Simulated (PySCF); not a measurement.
## A ladder of Hamiltonians for Rg⁹⁷⁺ (roentgenium, charge +97)

Occupied: 1s1/2, 2s1/2, 2p1/2, 2p3/2, 3s1/2, 3p1/2. Hartree-Fock calculated with PySCF 2.14 in an uncontracted even-tempered set (15 s from 21 bohr⁻², ratio 2.7; 14 p from 26 bohr⁻², ratio 2.7), Gaussian nucleus throughout. NR is non-relativistic, sf-X2C the spin-free one-electron X2C Hamiltonian, X2C adds the bare one-electron spin-orbit term, X2C-SNSO screens it by Boettger's factors, DC is four-component Dirac-Coulomb, and the Gaunt and Breit terms are added at first order (total energies over the DC spinors, levels after relaxing the spinors in that mean field). QED terms are absent. Levels marked empty are virtual spinors of this ion; the basis has s and p functions only, so 3d, which can lie below the n = 4 levels, is absent.

```json
{"Hamiltonian": "X2C", "E (hartree)": "-31628.7888"}
{"Hamiltonian": "X2C-SNSO", "E (hartree)": "-31611.7916"}
{"Hamiltonian": "DC", "E (hartree)": "-31648.8810"}
{"Hamiltonian": "DC+Gaunt", "E (hartree)": "-31583.5038"}
{"Hamiltonian": "DC+Breit", "E (hartree)": "-31588.8023"}
```

| level (eV) | X2C | X2C-SNSO | DC | DC+Gaunt | DC+Breit |
| --- | --- | --- | --- | --- | --- |
| 1s1/2 | -198071.1 | -198085.3 | -198499.9 | -197484.1 | -197545.6 |
| 2s1/2 | -48392.2 | -48396.7 | -48479.4 | -48341.6 | -48355.0 |
| 2p1/2 | -47692.3 | -47454.3 | -47557.5 | -47331.5 | -47347.8 |
| 2p3/2 | -36927.4 | -36967.2 | -37008.3 | -36895.7 | -36912.3 |
| 3s1/2 | -19196.0 | -19197.4 | -19217.7 | -19182.1 | -19186.5 |
| 3p1/2 | -18934.7 | -18872.7 | -18900.8 | -18842.7 | -18848.5 |
| 3p3/2 (empty) | -15778.2 | -15789.7 | -15799.4 | -15770.5 | -15776.4 |
| 4s1/2 (empty) | -9889.3 | -9889.7 | -9897.2 | -9883.8 | -9885.8 |

**Question.** How large are the two-electron picture-change error of X2C and the Breit correction in the total energy?

**Answer.** X2C-1e lies 20.0922 hartree above Dirac-Coulomb; Gaunt adds 65.3772 and the full Breit term 60.0787 hartree.

```tsv
interval (eV)	X2C	X2C-SNSO	DC	DC+Gaunt	DC+Breit
2p3/2 − 2p1/2	10760	10490	10550	10440	10440
```

Weight of the small component: 1s1/2 0.201, 2s1/2 0.0502, 2p1/2 0.0507, 2p3/2 0.0389, 3s1/2 0.0196, 3p1/2 0.0195, 3p3/2 0.0162, 4s1/2 0.00973.

The whole ladder took 60 s of wall time on 1 thread of Neoverse-V2 (shared host), launched as `OMP_NUM_THREADS=1 python relrun3.py TASK.json OUT` (a driver that calls PySCF for each Hamiltonian).
